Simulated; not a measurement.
Stretching the Ge1–H4 bond in GeH4O2 (SMILES [OH][GeH2][OH]) (multiplicity 1 held, fragments rigid). Energies count from the point at 1.534 Å.
Geometry at that point (charge 0, multiplicity 1):
| atom | x (Å) | y (Å) | z (Å) |
|---|---|---|---|
| Ge | 0.3388 | -0.0657 | 0.0076 |
| O | -0.4294 | 1.4326 | 0.6050 |
| O | -0.9067 | -1.1736 | -0.6349 |
| H | 1.0267 | -0.6379 | 1.2533 |
| H | 1.2437 | 0.1980 | -1.2024 |
| H | -0.8834 | 1.9237 | -0.0877 |
| H | -1.5407 | -1.4539 | 0.0334 |

Restricted levels (R-, RO-) in cc, def2 and unpolarised 6-31G sets keep to the state of the molecule at rest. Unrestricted levels (U-) break spin symmetry where that is lower. Active spaces are followed from a long bond inwards. Levels need not reach the same state.

Correlated levels freeze the cores. Filled d and f shells under p-block atoms count as core.

Run with an electronic-structure code (Gaussian basis) for Hartree–Fock, density functionals and correlated methods. Each number belongs to the level named beside it.

```csv
level,energy at R = 4.908 Å (kJ/mol)
U-HF/cc-pVTZ,300.6
U-r2SCAN/cc-pVTZ,363.1
R-B3LYP/cc-pVTZ,519.8
R-MP2/cc-pVTZ,500.7
R-SCS-MP2/cc-pVTZ,?
U-SCS-MP2/cc-pVTZ,379.2
R-CCSD/cc-pVTZ,431.1
"SC-NEVPT2 on CASSCF(2,2)/cc-pVTZ",360.4
"FIC-MRCISD+Q on CASSCF(2,2)/cc-pVTZ",379.6
```

At this distance R-CCSD, like the other restricted levels built on one closed-shell determinant, ends too high (431.1 kJ/mol against 379.6 from FIC-MRCISD+Q), which is a failure of the method and not the bond's true energy.

Question: Some entries are withheld; supply them.

Answer: 
- R-SCS-MP2/cc-pVTZ, energy at R = 4.908 Å (kJ/mol): 466.3

Doubts at one or more of the structures used: a spin-contaminated determinant (U-HF/cc-pVTZ, U-r2SCAN/cc-pVTZ, U-SCS-MP2/cc-pVTZ); a restricted determinant that unrestricted orbitals would lower (R-B3LYP/cc-pVTZ, R-MP2/cc-pVTZ, R-SCS-MP2/cc-pVTZ, R-CCSD/cc-pVTZ); other coupled-cluster roots lie near (R-CCSD/cc-pVTZ); T1 above 0.05 (R-CCSD/cc-pVTZ).

The program is a first-principles code.
